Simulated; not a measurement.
System: SbH3 (charge 0, triplet). 
Coordinates optimised at B3LYP-D3(BJ)/def2-TZVP:
```xyz
4

Sb     0.0100    -0.0285     0.0045
H     -1.7324    -0.6716    -0.0272
H     -0.5463     1.5638    -0.2486
H      1.7702     0.5633     0.0444
```
Charge 0, spin multiplicity 3.

Parts of the frozen-core correlation energy in def2-SVP (hartree). Frozen orbitals: 9; correlated occupied orbitals by spin: 5 and 3; virtual: 27 and 29.

| term | value |
|---|---|
| reference (HF) | -240.88574 |
| MP2 opposite-spin | -0.07857 |
| MP2 same-spin | -0.01388 |
| CCSD correlation | -0.12078 |
| (T) | -0.00280 |
| CCSDT minus CCSD(T) | -0.00081 |
| CCSDT(Q) minus CCSD(T) | -0.00090 |
| T1 diagnostic | 0.020 |
| largest doubles amplitude | 0.102 |
| <S^2> of the reference | 2.065 |
